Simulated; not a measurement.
**A barrier at the coupled-cluster level**

Start structure (CH3BF2O, singlet), relaxed at PBE0-D4/def2-TZVP:

```tsv
atom	x (Å)	y (Å)	z (Å)
B1	0.1058	-1.2344	-0.0867
H2	1.2246	-1.5354	-0.3969
F3	-0.9240	-1.7525	-0.7755
F4	-0.1409	-1.0100	1.2299
O5	0.0825	0.4743	-0.7347
C6	-0.0698	1.4011	0.0266
H7	-0.0782	2.4262	-0.3657
H8	-0.2001	1.2307	1.1030
```

The step: BHF₂ ([F][BH][F]) + CH₂O ([CH2][O]) → CH₃BF₂O ([CH3][O][B]([F])[F]); bonds formed: H2–C6; dative contacts that become bonds: B1–O5; bonds broken: B1–H2. Program: an electronic-structure code. Basis: def2-TZVPP and def2-QZVPP. Cores are frozen in the correlated methods. Extrapolation: Hartree–Fock as exp(−7.88 √X), correlation as X^−2.97. Energies below are by CCSD(T) at an estimated basis limit (MP2 extrapolated from triple and quadruple zeta, plus CCSD(T) − MP2 in triple zeta).

Problem. What are the electronic barrier and the energy of the step, from the start structure to the end structure? (An estimate is asked for; the value comes from the calculation.)

Solution. The calculation gives: Barrier 1.147 eV; step energy -2.134 eV (downhill); reverse barrier, their difference, 3.280 eV. Barrier and step energy count from the start structure, the reverse barrier from the end structure.

The saddle point: One imaginary mode of 546i cm⁻¹.
```
 pair  start (Å)  saddle (Å)  end (Å)
B1–O5       1.83        1.82     1.34
H2–C6       3.24        1.82     1.09
B1–H2       1.20        1.25     2.55
```

Zero-point energy (harmonic, PBE0-D4): ZPE is 1.322 eV at the start and 1.287 eV at the saddle, so the barrier goes from 1.147 to 1.112 eV.

T1 diagnostic: at most 0.016.

Labels in which every atom is bracketed show which atoms are joined, not bond orders.

For scale, one of the runs: CCSD(T)/def2-TZVPP, 197 basis functions (an equivalent command: `dft run in.yaml --threads 4`). The run took 64 s on 4 CPU threads (shared host), with 2.6 GiB of host memory at its peak.
